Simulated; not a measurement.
Reactions of C2H8B2O, SMILES `BBCOC`.

Gas-phase electronic energies from the program, PBE0-D4/def2-TZVP geometries. CCSD(T)/CBS is the MP2 limit (def2-TZVPP, def2-QZVPP) plus CCSD(T) − MP2 in def2-TZVPP, frozen cores. This one scheme is used for every species. DFT in def2-TZVPP. B3LYP here is the variant with VWN-RPA as its local correlation; programs differ in this. Each species was taken in one conformer, which may not be the lowest.

```
                                           reaction  MP2/CBS(def2) (eV)  PBE0-D4 (eV)  ωB97M-V (eV)  B3LYP-D4 (eV)
          `BBCOC` + `CC(=O)O` → `COCOC(C)=O` + `BB`                0.54          0.55          0.51           0.48
        `BBCOC` + `C=CC(O)F` → `BBC(F)C=C` + `COCO`                0.03          0.07          0.10           0.08
               `BBCOC` + SiH₄ → `BBC[SiH3]` + CH₃OH               -1.09         -0.98         -0.95          -0.90
                  `BBCOC` + `SBS` → `BSBS` + `BCOC`               -1.00         -0.82         -0.86          -0.83
                    `BBCOC` + `BN` → `BNB` + `BCOC`               -1.22         -1.03         -1.13          -1.10
              `BBCOC` + `CNCF` → `BN(C)CF` + `BCOC`               -1.66         -1.48         -1.57          -1.53
                `BBCOC` + `OCCO` → `BOCCO` + `BCOC`               -1.60         -1.43         -1.54          -1.54
                      `BBCOC` + H–F → `COCF` + `BB`                0.58          0.46          0.39           0.37
                  `BBCOC` + `CCN` → `BNCC` + `BCOC`               -1.79         -1.65         -1.73          -1.71
`BBCOC` + `C=C([SiH3])S` → `BSC(=C)[SiH3]` + `BCOC`               -1.29         -1.15         -1.18          -1.15
```

Question: Give the CCSD(T)/CBS values in the same order. (Estimate.)

Answer: The calculation gave: 0.50, 0.06, -1.01, -0.91, -1.15, -1.59, -1.55, 0.49, -1.72, -1.21 eV.

Largest T1 diagnostic: 0.015, for `BSBS`.

Wall times of runs on species here (2 to 15 atoms): PBE0-D4/def2-TZVPP single point (25 runs), 0.15 to 4.8 s each on 2 to 4 threads, plus one NVIDIA H100 GPU for one of the runs; PBE0-D4/def2-TZVP vibrational analysis (16 runs), 1.2 s to 3.5 min each on 2 to 4 threads. They ran on various AMD EPYC, Arm Neoverse and Intel Xeon processors (where recorded). Some hosts and some GPUs were shared, so the times are rough. The program was a development build.
